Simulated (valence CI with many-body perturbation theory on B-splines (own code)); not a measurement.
E1 line list for Lv82+

Computed by relativistic CI+MBPT: six valence electrons over a frozen Dirac-Fock core [Ar] 3d10, a basis of 9 s, 9 p, 8 d, 6 f, 3 g, 1 h functions for each j, with the one-electron correlation potential Σ1 (screened to all orders), the two-electron term Σ2, the three-electron term Σ3, Breit, model QED; selected single and double excitations, second order for the rest, scaled by the run's own slope (own B-spline code, finite nucleus).

The last digits are not significant, and no measured levels were compared; by estimate large intervals hold to a few tenths of a per cent, small ones and those within an open d or f shell to about a per cent. Among the levels kept, up to 750 cm⁻¹ of a level comes from second order outside the variational space, and about a tenth of that is noise between levels of different J, which matters for small intervals. The start configuration was taken from a lighter ion of the sequence.

Lines 51 to 100 of 168 in falling wavelength, among levels below 96.880 Ry, chosen from the strongest by gf and those to the six lowest levels. Wavelengths and rates use the calculated energies. Electric multipoles are in the length gauge with retardation, E1 and E2 with the static RPA response of the core. Weak lines are less certain than strong ones. Lines between different terms over intervals too small for the method are left out, as are lines whose strength nearly cancels. The highest levels of a list are the least certain.

Levels are named by their leading jj configuration (3d3/2^4 stands for four electrons in 3d with j = 3/2), which in mixed levels can hold well under half, so a name can repeat and another be missing.

```
λ vac (Å)                           Upper                           Lower   A (s⁻¹)  S (a.u.) with core polarisation  S without
    38.06  (4s^2 4p1/2^2 4d3/2 4d5/2) J=2  (4s^2 4p1/2^2 4p3/2 4d5/2) J=2  2.80e+09                         3.81e-04   3.95e-04
    38.04  (4s^2 4p1/2^2 4d3/2 4f7/2) J=5  (4s^2 4p1/2^2 4p3/2 4f7/2) J=5  7.22e+10                         2.16e-02   2.24e-02
    37.97  (4s^2 4p1/2^2 4p3/2 4f5/2) J=3  (4s^2 4p1/2^2 4p3/2 4d5/2) J=3  2.88e+10                         5.45e-03   5.64e-03
    37.89  (4s^2 4p1/2^2 4d3/2 4f5/2) J=2  (4s^2 4p1/2^2 4d3/2 4d5/2) J=1  6.22e+09                         8.35e-04   8.63e-04
    37.89  (4s^2 4p1/2^2 4p3/2 4f5/2) J=1  (4s^2 4p1/2^2 4p3/2 4d5/2) J=1  1.62e+10                         1.31e-03   1.35e-03
    37.86  (4s^2 4p1/2^2 4d3/2 4d5/2) J=3  (4s^2 4p1/2^2 4p3/2 4d5/2) J=4  3.50e+10                         6.56e-03   6.81e-03
    37.78  (4s^2 4p1/2^2 4d3/2 4f5/2) J=3  (4s^2 4p1/2^2 4p3/2 4f5/2) J=3  3.73e+10                         6.95e-03   7.21e-03
    37.69  (4s^2 4p1/2^2 4d3/2 4f7/2) J=2  (4s^2 4p1/2^2 4p3/2 4f7/2) J=3  5.55e+10                         7.33e-03   7.61e-03
    37.59  (4s^2 4p1/2^2 4d3/2 4d5/2) J=4  (4s^2 4p1/2^2 4p3/2 4d5/2) J=4  9.41e+10                         2.22e-02   2.30e-02
    37.46  (4s^2 4p1/2^2 4d3/2 4f5/2) J=1  (4s^2 4p1/2^2 4p3/2 4f5/2) J=1  3.23e+10                         2.51e-03   2.61e-03
    37.36  (4s^2 4p1/2^2 4d3/2 4d5/2) J=1  (4s^2 4p1/2^2 4p3/2 4d5/2) J=2  6.78e+10                         5.23e-03   5.43e-03
    37.35  (4s^2 4p1/2^2 4d3/2 4f5/2) J=4  (4s^2 4p1/2^2 4d3/2 4d5/2) J=4  8.05e+10                         1.86e-02   1.93e-02
    37.35  (4s^2 4p1/2^2 4p3/2 4f5/2) J=2  (4s^2 4p1/2^2 4p3/2 4d5/2) J=3  2.33e+10                         2.99e-03   3.09e-03
    37.33      (4s^2 4p1/2^2 4d3/2^2) J=0  (4s^2 4p1/2^2 4p3/2 4d3/2) J=1  2.05e+11                         5.26e-03   5.46e-03
    37.20  (4s^2 4p1/2^2 4d3/2 4f5/2) J=2  (4s^2 4p1/2^2 4d3/2 4d5/2) J=2  1.63e+10                         2.07e-03   2.15e-03
    37.13  (4s^2 4p1/2^2 4d3/2 4f5/2) J=1  (4s^2 4p1/2^2 4p3/2 4f5/2) J=2  8.09e+10                         6.13e-03   6.36e-03
    37.09  (4s^2 4p1/2^2 4d3/2 4f5/2) J=4  (4s^2 4p1/2^2 4d3/2 4d5/2) J=3  1.02e+10                         2.32e-03   2.40e-03
    36.31  (4s^2 4p1/2^2 4d3/2 4f5/2) J=2  (4s^2 4p1/2^2 4d3/2 4d5/2) J=3  2.83e+10                         3.34e-03   3.46e-03
    35.99  (4s^2 4p1/2^2 4p3/2 4f5/2) J=4  (4s^2 4p1/2^2 4p3/2 4d5/2) J=3  1.20e+09                         2.49e-04   2.61e-04
    35.98  (4s^2 4p1/2^2 4p3/2 4f5/2) J=3  (4s^2 4p1/2^2 4p3/2 4d5/2) J=2  1.17e+08                         1.88e-05   1.88e-05
    35.73  (4s^2 4p1/2^2 4d3/2 4f5/2) J=3  (4s^2 4p1/2^2 4d3/2 4d5/2) J=2  7.07e+08                         1.11e-04   1.14e-04
    35.42  (4s^2 4p1/2^2 4p3/2 4f5/2) J=2  (4s^2 4p1/2^2 4p3/2 4d5/2) J=2  1.48e+10                         1.62e-03   1.67e-03
    35.21  (4s^2 4p1/2^2 4d3/2 4f5/2) J=1  (4s^2 4p1/2^2 4d3/2 4d5/2) J=1  2.90e+10                         1.88e-03   1.94e-03
    35.14  (4s^2 4p1/2^2 4d3/2 4f5/2) J=3  (4s^2 4p1/2^2 4d3/2 4d5/2) J=4  1.78e+09                         2.68e-04   2.79e-04
    35.12  (4s^2 4p1/2^2 4p3/2 4f5/2) J=1  (4s^2 4p1/2^2 4p3/2 4d5/2) J=2  1.04e+10                         6.66e-04   6.89e-04
    34.97  (4s^2 4p1/2^2 4p3/2 4f5/2) J=3  (4s^2 4p1/2^2 4p3/2 4d5/2) J=4  2.72e+07                         4.01e-06   4.32e-06
    34.91  (4s^2 4p1/2^2 4d3/2 4f5/2) J=3  (4s^2 4p1/2^2 4d3/2 4d5/2) J=3  4.61e+09                         6.77e-04   6.99e-04
    34.61  (4s^2 4p1/2^2 4d3/2 4f5/2) J=1  (4s^2 4p1/2^2 4d3/2 4d5/2) J=2  3.43e+08                         2.11e-05   2.15e-05
    33.75  (4s^2 4p1/2^2 4d3/2 4f7/2) J=4  (4s^2 4p1/2^2 4p3/2 4f5/2) J=4  6.56e+09                         1.12e-03   1.15e-03
    33.29  (4s^2 4p1/2^2 4p3/2 4f5/2) J=4  (4s^2 4p1/2^2 4p3/2 4d5/2) J=4  7.14e+08                         1.17e-04   1.18e-04
    33.21  (4s^2 4p1/2^2 4d3/2 4f7/2) J=3  (4s^2 4p1/2^2 4p3/2 4f5/2) J=4  7.53e+09                         9.53e-04   9.88e-04
    32.89  (4s^2 4p1/2^2 4d3/2 4f7/2) J=5  (4s^2 4p1/2^2 4p3/2 4f5/2) J=4  5.35e+10                         1.03e-02   1.06e-02
    32.17  (4s^2 4p1/2^2 4d3/2 4f7/2) J=4  (4s^2 4p1/2^2 4p3/2 4f5/2) J=3  4.16e+10                         6.16e-03   6.35e-03
    32.13  (4s^2 4p1/2^2 4d3/2 4f7/2) J=3  (4s^2 4p1/2^2 4p3/2 4f5/2) J=2  2.36e+10                         2.70e-03   2.78e-03
    31.78  (4s^2 4p1/2^2 4d3/2 4f7/2) J=2  (4s^2 4p1/2^2 4p3/2 4f5/2) J=1  2.56e+07                         2.03e-06   2.09e-06
    31.69  (4s^2 4p1/2^2 4d3/2 4f7/2) J=3  (4s^2 4p1/2^2 4p3/2 4f5/2) J=3  1.28e+10                         1.41e-03   1.45e-03
    31.54  (4s^2 4p1/2^2 4d3/2 4f7/2) J=2  (4s^2 4p1/2^2 4p3/2 4f5/2) J=2  1.26e+10                         9.74e-04   1.01e-03
    31.30  (4s^2 4p1/2^2 4p3/2 4f7/2) J=3  (4s^2 4p1/2^2 4p3/2 4d5/2) J=3  1.42e+11                         1.51e-02   1.56e-02
    31.14  (4s^2 4p1/2^2 4p3/2 4f7/2) J=4  (4s^2 4p1/2^2 4p3/2 4d5/2) J=3  5.01e+11                         6.72e-02   6.94e-02
    31.11  (4s^2 4p1/2^2 4d3/2 4f7/2) J=2  (4s^2 4p1/2^2 4p3/2 4f5/2) J=3  1.12e+09                         8.32e-05   8.61e-05
    30.74  (4s^2 4p1/2^2 4p3/2 4f7/2) J=2  (4s^2 4p1/2^2 4p3/2 4d5/2) J=1  5.85e+11                         4.20e-02   4.33e-02
    30.23  (4s^2 4p1/2^2 4d3/2 4f7/2) J=4  (4s^2 4p1/2^2 4d3/2 4d5/2) J=4  8.00e+10                         9.82e-03   1.01e-02
    30.23  (4s^2 4p1/2^2 4d3/2 4f7/2) J=3  (4s^2 4p1/2^2 4d3/2 4d5/2) J=2  5.93e+11                         5.66e-02   5.84e-02
    30.17  (4s^2 4p1/2^2 4p3/2 4f7/2) J=2  (4s^2 4p1/2^2 4p3/2 4d5/2) J=3  1.41e+09                         9.53e-05   9.84e-05
    30.14  (4s^2 4p1/2^2 4d3/2 4f7/2) J=2  (4s^2 4p1/2^2 4d3/2 4d5/2) J=1  7.02e+11                         4.74e-02   4.90e-02
    30.06  (4s^2 4p1/2^2 4d3/2 4f7/2) J=4  (4s^2 4p1/2^2 4d3/2 4d5/2) J=3  6.74e+11                         8.13e-02   8.39e-02
    29.93  (4s^2 4p1/2^2 4p3/2 4f7/2) J=3  (4s^2 4p1/2^2 4p3/2 4d5/2) J=2  7.70e+11                         7.13e-02   7.36e-02
    29.81  (4s^2 4p1/2^2 4d3/2 4f7/2) J=3  (4s^2 4p1/2^2 4d3/2 4d5/2) J=4  5.52e+09                         5.05e-04   5.22e-04
    29.70  (4s^2 4p1/2^2 4d3/2 4f7/2) J=2  (4s^2 4p1/2^2 4d3/2 4d5/2) J=2  1.98e+11                         1.28e-02   1.32e-02
    29.64  (4s^2 4p1/2^2 4d3/2 4f7/2) J=3  (4s^2 4p1/2^2 4d3/2 4d5/2) J=3  1.92e+11                         1.72e-02   1.78e-02
```

Cost: the calculation behind this needed 10 min of wall time on one thread of Intel Xeon at 2.3 GHz. The host was shared with other jobs.
